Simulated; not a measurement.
Values are calculated unless marked as measured or tabulated.
Problem. All-electron atom: neutral uranium in [Rn] 5f3 6d1 7s2 (the NIST ground configuration). Level of theory: Dirac Kohn-Sham, BLYP, spin-unpolarised, spherical densities, finite nucleus; open shells are shared between the two j in proportion to 2j + 1; Fermi nuclear charge, rms radius 5.8571 fm (a radial shooting solver on a logarithmic mesh with Libxc functionals). Some entries of the table are withheld. Estimate them.

orbital     occ.  eigenvalue (Ry)  <r> (bohr)
1s1/2          2        -8500.470     0.01366
2s1/2          2        -1587.712     0.05655
2p1/2          2        -1532.718         (1)
2p3/2          4        -1251.394         (2)
3s1/2          2        -400.7616      0.1472
3p1/2          2        -375.3691      0.1382
3p3/2          4        -310.5572      0.1566
3d3/2          4        -269.6905      0.1351
3d5/2          6        -256.5350      0.1405
4s1/2          2        -102.0614      0.3201
4p1/2          2              (3)      0.3183
4p3/2          4              (4)      0.3549
4d3/2          4        -55.13796         (5)
4d5/2          6        -52.02938         (6)
4f5/2          6        -27.70170      0.3521
4f7/2          8        -26.89201      0.3575
5s1/2          2              (7)      0.6680
5p1/2          2        -18.16417      0.6948
5p3/2          4        -14.16464      0.7740
5d3/2          4         -7.57290      0.8682
5d5/2          6         -6.97993      0.8964
6s1/2          2         -3.47768       1.475
6p1/2          2         -2.18306       1.651
6p3/2          4         -1.53080       1.895
7s1/2          2         -0.30098       4.077
5f5/2    1.28571         -0.25559       1.481
5f7/2    1.71429         -0.19477       1.539
6d3/2        0.4         -0.18220         (8)
6d5/2        0.6         -0.14641         (9)

Solution. 
(1) 2p1/2 <r> (bohr): 0.04576
(2) 2p3/2 <r> (bohr): 0.05599
(3) 4p1/2 eigenvalue (Ry): -90.54785
(4) 4p3/2 eigenvalue (Ry): -73.65090
(5) 4d3/2 <r> (bohr): 0.3517
(6) 4d5/2 <r> (bohr): 0.3626
(7) 5s1/2 eigenvalue (Ry): -22.64497
(8) 6d3/2 <r> (bohr): 3.175
(9) 6d5/2 <r> (bohr): 3.411

Cost: the run behind this took 0.21 s (wall time) on one thread (processor not recorded).
